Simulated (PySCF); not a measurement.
Isomers of C4H9F3Si, mass 142.043 u with the commonest isotopes. Theory: wB97X-D/def2-SVPD in PySCF (dipole) on a GFN2-xTB geometry, gas phase. One conformer each, none proved a minimum here; rigid rotors.

Task: Order these by rotational constant A, largest first.
A. `[F:1][CH:2]([F:3])[CH2:4][C@H:5]([F:6])[CH2:7][SiH3:8]` with F1–C2–C4–C5 175°, C2–C4–C5–F6 -62°, C4–C5–C7–Si8 175°
B. `[F:1][CH2:2][CH2:3][CH2:4][CH2:5][SiH:6]([F:7])[F:8]` with F1–C2–C3–C4 -66°, C2–C3–C4–C5 178°, C3–C4–C5–Si6 179°, C4–C5–Si6–F7 -173°
C. `[CH3:1][C@@:2]([F:3])([CH2:4][F:5])[SiH2:6][CH2:7][F:8]` with C1–C2–C4–F5 156°, C1–C2–Si6–C7 -75°, C2–Si6–C7–F8 47°
D. `[CH3:1][SiH2:2][CH2:3][CH2:4][C:5]([F:6])([F:7])[F:8]` with C1–Si2–C3–C4 163°, Si2–C3–C4–C5 59°
E. `[CH3:1][CH2:2][C:3]([F:4])([F:5])[SiH2:6][CH2:7][F:8]` with C1–C2–C3–F4 -179°, C2–C3–Si6–C7 -166°, C3–Si6–C7–F8 180°
F. `[CH3:1][C@@H:2]([CH2:3][F:4])[C:5]([F:6])([F:7])[SiH3:8]` with C1–C2–C3–F4 60°, C1–C2–C5–F6 169°
G. `[CH3:1][SiH2:2][CH2:3][C:4]([F:5])([F:6])[CH2:7][F:8]` with C1–Si2–C3–C4 62°, Si2–C3–C4–F5 -62°, C3–C4–C7–F8 35°

Result: A (4403 MHz), B (4307 MHz), D (3755 MHz), E (2851 MHz), G (2198 MHz), C (2004 MHz), F (1898 MHz).

Task: Order these by rotational constant B, smallest first.
A. `[CH3:1][SiH2:2][CH2:3][C:4]([F:5])([F:6])[CH2:7][F:8]` with C1–Si2–C3–C4 62°, Si2–C3–C4–F5 -62°, C3–C4–C7–F8 35°
B. `[F:1][CH2:2][CH2:3][CH2:4][CH2:5][SiH:6]([F:7])[F:8]` with F1–C2–C3–C4 -66°, C2–C3–C4–C5 178°, C3–C4–C5–Si6 179°, C4–C5–Si6–F7 -173°
C. `[CH3:1][C@@:2]([F:3])([CH2:4][F:5])[SiH2:6][CH2:7][F:8]` with C1–C2–C4–F5 156°, C1–C2–Si6–C7 -75°, C2–Si6–C7–F8 47°
D. `[CH3:1][SiH2:2][CH2:3][CH2:4][C:5]([F:6])([F:7])[F:8]` with C1–Si2–C3–C4 163°, Si2–C3–C4–C5 59°
E. `[F:1][CH:2]([F:3])[CH2:4][C@H:5]([F:6])[CH2:7][SiH3:8]` with F1–C2–C4–C5 175°, C2–C4–C5–F6 -62°, C4–C5–C7–Si8 175°
F. `[CH3:1][CH2:2][C:3]([F:4])([F:5])[SiH2:6][CH2:7][F:8]` with C1–C2–C3–F4 -179°, C2–C3–Si6–C7 -166°, C3–Si6–C7–F8 180°
G. `[CH3:1][C@@H:2]([CH2:3][F:4])[C:5]([F:6])([F:7])[SiH3:8]` with C1–C2–C3–F4 60°, C1–C2–C5–F6 169°

Result: B (539.1 MHz), E (628.9 MHz), D (842.9 MHz), F (910.0 MHz), A (1182 MHz), C (1242 MHz), G (1474 MHz).

Task: Order these by dipole moment, largest first.
A. `[CH3:1][SiH2:2][CH2:3][C:4]([F:5])([F:6])[CH2:7][F:8]` with C1–Si2–C3–C4 62°, Si2–C3–C4–F5 -62°, C3–C4–C7–F8 35°
B. `[CH3:1][CH2:2][C:3]([F:4])([F:5])[SiH2:6][CH2:7][F:8]` with C1–C2–C3–F4 -179°, C2–C3–Si6–C7 -166°, C3–Si6–C7–F8 180°
C. `[F:1][CH:2]([F:3])[CH2:4][C@H:5]([F:6])[CH2:7][SiH3:8]` with F1–C2–C4–C5 175°, C2–C4–C5–F6 -62°, C4–C5–C7–Si8 175°
D. `[CH3:1][C@@:2]([F:3])([CH2:4][F:5])[SiH2:6][CH2:7][F:8]` with C1–C2–C4–F5 156°, C1–C2–Si6–C7 -75°, C2–Si6–C7–F8 47°
E. `[CH3:1][C@@H:2]([CH2:3][F:4])[C:5]([F:6])([F:7])[SiH3:8]` with C1–C2–C3–F4 60°, C1–C2–C5–F6 169°
F. `[CH3:1][SiH2:2][CH2:3][CH2:4][C:5]([F:6])([F:7])[F:8]` with C1–Si2–C3–C4 163°, Si2–C3–C4–C5 59°

Result: F (2.77 D), B (2.42 D), C (2.22 D), E (2.00 D), A (1.49 D), D (1.04 D).

```tsv
SMILES	point group	Ia (u·Å²)	Ib (u·Å²)	Ic (u·Å²)	κ	μa (D)	μb (D)	μc (D)
C[SiH2]CC(F)(F)CF	C1	229.94	427.61	520.21	-0.66	1.34	0.22	0.61
CCC(F)(F)[SiH2]CF	C1	177.24	555.35	624.09	-0.90	1.94	1.25	0.70
C[SiH2]CCC(F)(F)F	C1	134.59	599.59	626.38	-0.98	1.85	1.94	0.70
FCCCC[SiH](F)F	C1	117.35	937.46	970.36	-0.99	1.89	1.09	0.74
FC(F)C[C@H](F)C[SiH3]	C1	114.78	803.53	808.37	-1.00	1.74	1.16	0.74
C[C@@H](CF)C(F)(F)[SiH3]	C1	266.31	342.89	408.42	-0.28	1.90	0.56	0.28
C[C@@](F)(CF)[SiH2]CF	C1	252.12	407.06	447.80	-0.74	0.82	0.26	0.58
```

Run times: 7 timed runs behind this (TDDFT wB97X-D/def2-SVPD; inputs of 17 atoms) needed 93 s to 2.4 min of wall time each (median 2.1 min), on one thread of Arm Neoverse N1 or Intel Xeon at 2.7 GHz. The hosts were shared with other jobs.
